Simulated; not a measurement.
C2H7NOSi can be A, `OC1C[SiH2]N1`, or B, `CN1C[SiH]1O`.

Isolated molecules relaxed with PBE0-D4/def2-TZVP; ΔE leaves out vibrations. CCSD(T)/CBS adds triple-zeta CCSD(T) − MP2 to the extrapolated MP2 energy (def2 sets, frozen cores). Functionals use def2-TZVPP. B3LYP here is the variant with VWN-RPA as its local correlation; programs differ in this. One conformer a species, not always the lowest.

A:

Z-matrix (Å, degrees):
```
C
C 1 1.545
Si 1 2.356 2 52.7
O 1 1.408 2 109.3 3 125.1
N 1 1.454 2 99.2 3 4.9
H 1 1.100 2 112.5 3 -113.5
H 2 1.089 1 113.9 3 119.1
H 2 1.089 1 110.6 3 -117.0
H 3 1.490 1 130.7 2 91.2
H 3 1.492 1 122.5 2 -94.0
H 4 0.961 1 108.6 2 -176.5
H 5 1.005 1 121.6 2 -163.6
```

B:

Z-matrix (Å, degrees):
```
C
N 1 1.429
H 1 1.092 2 109.8
H 1 1.100 2 112.3 3 -120.2
H 1 1.096 2 111.1 3 119.2
C 2 1.491 1 123.6 3 169.1
Si 2 1.676 1 147.9 3 61.8
H 6 1.096 2 115.4 1 -38.0
H 6 1.091 2 115.4 1 95.1
O 7 1.634 2 121.1 1 -121.7
H 7 1.475 2 123.0 1 17.0
H 10 0.960 7 116.4 2 -29.4
```

Problem. Which is lower in electronic energy at CCSD(T)/CBS, and by how much? (Estimate.)

Solution. Computed: B, by 39.5 kJ/mol.

Problem. Give E(B) − E(A) in kJ/mol with B3LYP-D4, PBE0-D4, ωB97M-V, B2PLYP, CCSD/def2-TZVPP, CCSD(T)/def2-SVP, LDA (SPW92). (Best estimate.)

Solution. Computed: B3LYP-D4 -45.0, PBE0-D4 -34.5, ωB97M-V -37.2, B2PLYP -46.2, CCSD/def2-TZVPP -37.8, CCSD(T)/def2-SVP -18.5, LDA (SPW92) -29.5. None reverses the order clearly.

Problem. Does the order hold for the free energy at 298.15 K (harmonic terms from PBE0-D4)? (An estimate is asked.)

Solution. The program gave: Yes: G(B) − G(A) = -38.9 kJ/mol, for one conformer each.

Largest T1 diagnostic: 0.012.

From PBE to PBE0 (25 % exact exchange), in def2-TZVPP and without D4, E(B) − E(A) moves by +4.7 kJ/mol. Leaving LDA and LC-ωPBE aside and taking each functional with its dispersion term where it has one, the values, not all of them listed here, spread over 14.9 kJ/mol, from BLYP-D4 to ωB97X-V. LDA lies +10.7 kJ/mol from PBE without D4.

Wall-clock times of runs on species here (12 atoms): BLYP-D4/def2-TZVPP single point (2 runs), 1.1 to 2.6 s each; PBE0-D4/def2-TZVPP single point (2 runs), 1.6 to 3.6 s each; wB97X-V/def2-TZVPP single point (2 runs), 3.5 to 9.5 s each; B97M-V/def2-TZVPP single point (2 runs), 3.3 to 13 s each; PBE0-D4/def2-TZVP relaxation (2 runs), 19 to 60 s each; CCSD(T)/def2-TZVPP single point (2 runs), 42 s to 3.9 min each. They ran on 4 threads of Arm Neoverse V1 or Intel Xeon 6985P-C. The hosts were shared with other jobs. The program was a development build.
